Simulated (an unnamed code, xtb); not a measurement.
**Isomers of C4H9BrO in order of energy**

6 gas-phase structures of C4H9BrO, from a drawn sample of its isomers (lower ones may exist). Each was relaxed with GFN2-xTB; where two conformers were screened, the lower at r2SCAN-D4/def2-SVP is listed:

A. `CCOCCBr`, a singlet
B. `COC[C@H](C)Br`, a singlet
C. `C[C@H](CO)CBr`, a singlet
D. `OCCCCBr`, a singlet
E. `C[C@H](O)CCBr`, a singlet
F. `COCCCBr`, a singlet

Q: Which do you expect lowest at r2SCAN-D4/def2-SVP, and how would the others follow?

A: Calculated order at r2SCAN-D4/def2-SVP: E (0.0), C (2.4), D (3.3), B (8.5), A (9.1), F (9.9) kcal/mol. Less than 1 kcal/mol parts C and D; B and A; A and F, so the order within those pairs means little.

Energies above the lowest of each column, in kcal/mol; the last columns are at PBE-D3(BJ)/def2-SVP geometries (a dash: not run or not comparable):

```csv
structure,GFN2-xTB,HF/STO-3G,r2SCAN-D4/def2-SVP,PBE-D3(BJ)/def2-SVP,CCSD(T)/def2-SVP + ΔMP2/def2-TZVPP
E,0.0,2.8,0.0,0.0,0.0
C,1.5,5.9,2.4,1.9,2.2
D,2.4,5.8,3.3,2.3,3.3
B,3.1,2.0,8.5,8.2,10.5
A,4.5,0.0,9.1,8.7,10.7
F,4.4,1.9,9.9,9.0,–
```

CCSD(T)/def2-SVP + ΔMP2/def2-TZVPP puts E lowest of those it was run on; HF/STO-3G picks A. Flexible structures stand in one conformer each, not always the lowest. Frequencies (GFN2-xTB) were run for A, B, C, D, E alone. ΔMP2 is the change of the MP2 energy from the smaller to the larger basis.

Over these structures GFN2-xTB departs from r2SCAN-D4/def2-SVP by 2.3 kcal/mol on average once a common shift is removed. The r2SCAN-D4/def2-SVP energy: about 2.1 s on a shared host (unnamed code).

Hardware for the timed runs behind this: 4 threads of Arm Neoverse V1. The machines were shared, and the unnamed code was a development build.
